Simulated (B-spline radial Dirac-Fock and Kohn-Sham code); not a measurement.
## X-ray scattering factor of U⁴⁺

System: uranium as U⁴⁺ in the configuration [Rn] 5f2.

These are calculated numbers from an atomic code on a B-spline grid; the model is relativistic Hartree-Fock (Dirac-Fock) wave functions, averaged over the configuration. f₀ is the Fourier transform of the spherical electron density, S the Waller-Hartree incoherent function, and s = sin θ/λ.

| s (Å⁻¹) | f₀ | S | tabulated f₀ |
| --- | --- | --- | --- |
| 0 | 88.000 | 0.000 | 88.002 |
| 0.05 | 87.139 | 0.870 | 87.137 |
| 0.1 | 84.721 | 3.108 | 84.712 |
| 0.15 | 81.172 | 5.960 | 81.163 |
| 0.2 | 77.016 | 8.886 | 77.015 |
| 0.25 | 72.723 | 11.713 | 72.729 |
| 0.3 | 68.606 | 14.421 | 68.613 |
| 0.35 | 64.814 | 16.968 | 64.821 |
| 0.4 | 61.377 | 19.308 | 61.384 |
| 0.45 | 58.259 | 21.443 | 58.263 |
| 0.5 | 55.404 | 23.425 | 55.403 |
| 0.6 | 50.296 | 27.142 | 50.276 |
| 0.7 | 45.821 | 30.655 | 45.792 |
| 0.8 | 41.894 | 33.943 | 41.877 |
| 0.9 | 38.460 | 36.979 | 38.464 |
| 1 | 35.448 | 39.747 | 35.462 |
| 1.1 | 32.776 | 42.231 | 32.782 |
| 1.2 | 30.371 | 44.440 | 30.358 |
| 1.4 | 26.180 | 48.202 | 26.142 |
| 1.6 | 22.693 | 51.416 | 22.681 |
| 1.8 | 19.882 | 54.321 | 19.924 |
| 2 | 17.712 | 57.004 | 17.783 |
| 2.5 | 14.340 | 62.875 | 14.303 |
| 3 | 12.294 | 67.477 | 12.139 |
| 3.5 | 10.495 | 70.873 | 10.410 |
| 4 | 8.821 | 73.407 | 8.897 |
| 5 | 6.375 | 77.019 | 6.526 |
| 6 | 5.134 | 79.530 | 5.044 |

Tabulated f₀: the analytical fit of Waasmaier and Kirfel, Acta Cryst. A51, 416 (1995). These are calculations too.

f₀ starts at the number of electrons, 88, and has fallen to half at s ≈ 0.75 Å⁻¹. The sum of ⟨r²⟩ over the electrons is 47.50 bohr².
